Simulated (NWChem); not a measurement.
```csv
,SMILES,formula,geometry optimised at
A,C[S][Au]<-[NH3],CH6AuNS,PBE0/def2-SVP
B,[BeH][Cl],BeHCl,PBE-D3(BJ)/def2-SVP
C,[I][SnH]([I])[I],SnHI3,PBE-D3(BJ)/def2-SVP
D,CC(F)=C(Cl)Cl,C3H3Cl2F,PBE0/def2-SVP
```

Question: Rank by dipole moment, lowest first, as NWChem gives it at PBE/def2-SVP; def2 core potentials past Kr. Flexible species stand in one conformer each, which need not be the lowest.

Answer: B (0.26 D), C (1.07 D), D (1.72 D), A (7.08 D)
